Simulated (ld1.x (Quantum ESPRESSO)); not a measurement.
Pseudopotential generation for Pu (Z = 94): TM, PBE, non-relativistic.

plutonium (Pu), norm-conserving Troullier–Martins (Kleinman–Bylander form), made with ld1.x (Quantum ESPRESSO) 7.5 (PBE, non-relativistic). Core [Rn], reference 5f6 6d0 7s0.5 7p0 (charge +1.5). Waves: 7p (bound, empty): rc 4.05 bohr; 6d (bound, empty): rc 2.50 bohr; 5f (bound): rc 1.70 bohr; 7s (bound): rc 3.35 bohr. Local part: the s channel. Core correction: Bessel-smoothed model core inside 1.60 bohr.

Poles of the logarithmic derivatives, all-electron (AE) and pseudo (PS). s: poles at -0.0, 3.4 (AE) and -0.1, 1.4, 4.1 (PS) Ry. p: poles at -2.2, 0.5, 4.1 (AE) and 0.4, 3.0 (PS) Ry. d: poles at -0.6, 1.7 (AE) and -0.6, 2.3 (PS) Ry. f: poles at 0.9, 3.8 (AE) and 1.8 (PS) Ry. Test radius 4.37 bohr.

* Cutoffs needed: 100 Ry and 120 Ry (the cutoffs (Ry, on a coarse ladder) from which the occupation-weighted sum of valence levels, in a spherical-Bessel basis at the reference potential, stays within 10 and 1 mRy of its value at 400 Ry)
* Ghost test: no extra level below or beside the all-electron valence levels (p, d, f, s tested) (spherical-Bessel basis up to 400 Ry, 20 bohr box)
* Configuration tests: 3 of 7 tests not solved or not reliable; not counted: 5f4 6d0 7s0 7p0 (solver errors, printed error -6.7 eV); 5f7 6d0 7s0 7p0 (solver errors, printed error -1.3 eV)

Timing: the run behind this took 2.4 s (wall time) on one thread (processor not recorded).
